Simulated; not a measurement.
Results of a calculation; reference values are marked as such.
These are the eigenvalues of the occupied orbitals of an atom or ion with whole-number occupations (eV). Level of theory: Dirac Kohn-Sham, relativistic LDA (MacDonald-Vosko exchange, VWN5 correlation), spin-unpolarised, spherical densities, finite nucleus; Fermi nuclear charge, rms radius of each element as measured or else 0.836 A^(1/3) + 0.57 fm (a radial shooting solver on a logarithmic mesh with Libxc functionals).

1s1/2: -142753.6
2s1/2: -28991.98
2p1/2: -28145.55
2p3/2: -22394.84
3s1/2: -8788.940
3p1/2: -8395.340
3p3/2: -7029.580
3d3/2: -6414.177
3d5/2: -6148.912
4s1/2: -3510.472
4p1/2: -3327.095
4p3/2: -2929.038
4d3/2: -2641.264
4d5/2: -2567.095
4f5/2: -2196.520
4f7/2: -2174.428

Which element is it, and in what charge state? The configuration may be excited. Open shells, if any, fill j = l - 1/2 first.

Answer. Z = 100, fermium, charge +44: Fm44+ in [Kr] 4d10 4f10. The list shows which subshells hold electrons but not how many an open one holds; the 1s level, -5246.1 hartree, gives Z - s = 102.4 by -(Z - s)^2/2, which with screening and relativity narrows Z to a few neighbours, and the depths of the outer levels then fix element, charge and occupations together.

Timing: the calculation behind this took 0.1 s of wall time on one thread (processor not recorded).
